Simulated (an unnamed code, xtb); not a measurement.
## Relative energy of two isomers of CH4F2NSi

We compare I, `[CH2][Si](N)(F)F`, a doublet, with II, `C[Si]([NH])(F)F`, a doublet. Both are isolated molecules in the gas phase, relaxed with B3LYP/6-31G*; the shapes shown needn't be the lowest conformers.

I (Å):

```yaml
atoms:
  - { symbol: C, position_ang: [-0.7843, 0.4002, 1.8129] }
  - { symbol: F, position_ang: [1.6371, 0.0008, 0.3003] }
  - { symbol: F, position_ang: [0.5553, 2.2962, 0.2835] }
  - { symbol: N, position_ang: [-0.6146, 0.1513, -1.0889] }
  - { symbol: Si, position_ang: [0.1992, 0.7227, 0.2979] }
  - { symbol: H, position_ang: [-0.7419, 1.0469, 2.6863] }
  - { symbol: H, position_ang: [-1.4094, -0.4828, 1.9230] }
  - { symbol: H, position_ang: [-1.5929, 0.3654, -1.2353] }
  - { symbol: H, position_ang: [-0.1207, 0.0469, -1.9670] }
```

II (Å):

```xyz
9

C    -0.2396   -0.2418    1.2740
F     0.5883    0.1787   -1.4163
F     0.8679    2.1591    0.2209
N    -1.6572    1.5443   -0.6449
Si   -0.0883    0.9203   -0.1576
H    -0.8812   -1.0905    1.0132
H    -0.6891    0.2658    2.1344
H     0.7381   -0.6306    1.5769
H    -1.6099    2.1957   -1.4388
```

Estimate E(II) − E(I) at the level CCSD(T)/def2-SVP + ΔMP2/def2-TZVPP.

Calculated at CCSD(T)/def2-SVP + ΔMP2/def2-TZVPP: E(II) − E(I) = +12.1 kcal/mol, so structure I lies lower.

The same difference at several levels:

```
                             level      geometry  E(II) − E(I) (kcal/mol)  departure from the last row (kcal/mol)  job, with rough time for the two
                          GFN2-xTB      GFN2-xTB                      +3.6                                    −8.6                      optimisation
                         HF/STO-3G      GFN2-xTB                      −0.1                                   −12.2               single point, 0.4 s
                r2SCAN-D4/def2-SVP      GFN2-xTB                     +15.6                                    +3.5               single point, 3.2 s
                      B3LYP/6-31G*  B3LYP/6-31G*                      +7.7                                    −4.4             optimisation, 2.4 min
                       HF/def2-SVP  B3LYP/6-31G*                      +9.3                                    −2.9           part of the CCSD(T) run
                      MP2/def2-SVP  B3LYP/6-31G*                     +13.5                                    +1.4           part of the CCSD(T) run
                  CCSD(T)/def2-SVP  B3LYP/6-31G*                     +11.0                                    −1.1                      single point
CCSD(T)/def2-SVP + ΔMP2/def2-TZVPP  B3LYP/6-31G*                     +12.1                                                        single point, 51 s
```

As drawn, II has 1 C–H in place of 1 N–H.

HF/STO-3G finds them nearly level. The largest departure from CCSD(T)/def2-SVP + ΔMP2/def2-TZVPP is that of HF/STO-3G, 12.2 kcal/mol. The last row adds to CCSD(T) the change of the MP2 difference between the two basis sets, here +1.1 kcal/mol.

With harmonic frequencies from B3LYP/6-31G* (ideal gas, rigid rotor, one conformer each, 298.15 K, 1 atm): on the last row, ΔE + ΔZPE = +11.9 kcal/mol. A mode under 50 cm⁻¹ makes harmonic enthalpies and free energies unreliable, so none is given.

Open shells are spin-unrestricted. The correlated steps freeze 9 core orbitals. Programs: unnamed code, xtb 6.7.1; the last row on 2 threads of Intel(R) Xeon(R) 6975P-C (Granite Rapids) on a shared host.
